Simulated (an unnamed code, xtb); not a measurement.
# Relative energy of two structures of C2H5Zn

We compare X, a doublet given by its coordinates, with Y, `C[CH][ZnH]`, a doublet. Both are isolated molecules in the gas phase, relaxed with PBE0-D3(BJ)/def2-SVP.

X (Å):

```tsv
atom	x (Å)	y (Å)	z (Å)
C	0.1965	-0.8014	0.1093
C	1.0038	0.1984	0.7988
Zn	-1.4305	0.3259	0.1079
H	-2.5890	1.3477	0.2038
H	0.5122	-1.0292	-0.9199
H	1.0705	0.2230	1.8899
H	0.0238	-1.7318	0.6709
H	1.5752	0.9492	0.2460
```

Close contacts (Å): C1–C2 1.46, C1–Zn3 1.98, C2–Zn3 2.53, C1–H5 1.10, C1–H7 1.10, C2–H6 1.09, C2–H8 1.09, Zn3–H4 1.55.

Y (Å):

```xyz
8

C    -1.0057    1.7115    1.3687
C    -1.6787    0.6588    2.1854
Zn   -3.2178    0.8299    3.3178
H     0.0559    1.8350    1.6602
H    -1.4782    2.7033    1.4419
H    -0.9828    1.4404    0.2950
H    -1.1951   -0.3275    2.0975
H    -4.4569    0.9518    4.2340
```

Q: Estimate E(Y) − E(X) at the level CCSD(T)/def2-SVP + ΔMP2/def2-TZVPP.

A: Too close to call at this level: CCSD(T)/def2-SVP + ΔMP2/def2-TZVPP gives E(Y) − E(X) = +3.80 kJ/mol.

How the difference moves with the method:

```json
{"level": "PBE0-D3(BJ)/def2-SVP", "geometry": "PBE0-D3(BJ)/def2-SVP", "E(Y) − E(X) (kJ/mol)": "+3.46", "departure from the last row (kJ/mol)": "−0.34", "job, with rough time for the two": "optimisation, 23 s"}
{"level": "HF/def2-SVP", "geometry": "PBE0-D3(BJ)/def2-SVP", "E(Y) − E(X) (kJ/mol)": "−19.06", "departure from the last row (kJ/mol)": "−22.86", "job, with rough time for the two": "part of the CCSD(T) run"}
{"level": "MP2/def2-SVP", "geometry": "PBE0-D3(BJ)/def2-SVP", "E(Y) − E(X) (kJ/mol)": "−0.46", "departure from the last row (kJ/mol)": "−4.26", "job, with rough time for the two": "part of the CCSD(T) run"}
{"level": "CCSD(T)/def2-SVP", "geometry": "PBE0-D3(BJ)/def2-SVP", "E(Y) − E(X) (kJ/mol)": "−2.50", "departure from the last row (kJ/mol)": "−6.30", "job, with rough time for the two": "single point"}
{"level": "CCSD(T)/def2-SVP + ΔMP2/def2-TZVPP", "geometry": "PBE0-D3(BJ)/def2-SVP", "E(Y) − E(X) (kJ/mol)": "+3.80", "departure from the last row (kJ/mol)": "", "job, with rough time for the two": "single point, 17 s"}
```

The largest departure from CCSD(T)/def2-SVP + ΔMP2/def2-TZVPP is that of HF/def2-SVP, 22.86 kJ/mol. Levels run at GFN2-xTB geometries aren't shown. The last row adds to CCSD(T) the change of the MP2 difference between the two basis sets, here +6.30 kJ/mol.

With harmonic frequencies from PBE0-D3(BJ)/def2-SVP (ideal gas, rigid rotor, one conformer each, 298.15 K, 1 atm): the zero-point term adds +2.82 kJ/mol; ΔH is +6.44 and ΔG +6.41 kJ/mol.

Open shells are spin-unrestricted. The correlated steps freeze 7 core orbitals; the last core shell of Zn is correlated, in a basis made for valence electrons. Run with the unnamed code; the last row on 2 threads of AMD EPYC 9R45 96-Core Processor (Zen 5) on a shared host.

Hardware: 14 timed runs behind this (inputs of 8 atoms), on 2 threads of AMD EPYC 9R45 (Zen 5). The machines were shared with other jobs. The unnamed code was a development build.
